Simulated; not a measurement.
The chlorine ion Cl2+, 15 electrons, occupied as [Ne] 3s2 3p3. Calculated with a radial shooting solver on a logarithmic mesh with Libxc functionals: Dirac Kohn-Sham, BP86, spin-unpolarised, spherical densities, finite nucleus; open shells are shared between the two j in proportion to 2j + 1; Fermi nuclear charge, rms radius 3.3654 fm.

Spin-orbit splittings of the eigenvalues, e(l+1/2) - e(l-1/2), with zeta = 2 splitting/(2l+1) and mean radii in bohr:

\begin{tabular}{lrrrrr}
shell & occ. & splitting (eV) & zeta (eV) & <r> j=l-1/2 & <r> j=l+1/2 \\ \hline
2p & 6 & 1.703 & 1.136 & 0.4047 & 0.4070 \\
3p & 3 & 0.1636 & 0.1090 & 1.596 & 1.602 \\
\end{tabular}

Time and hardware: the run behind this needed 0.09 s of wall time on one thread (processor not recorded).
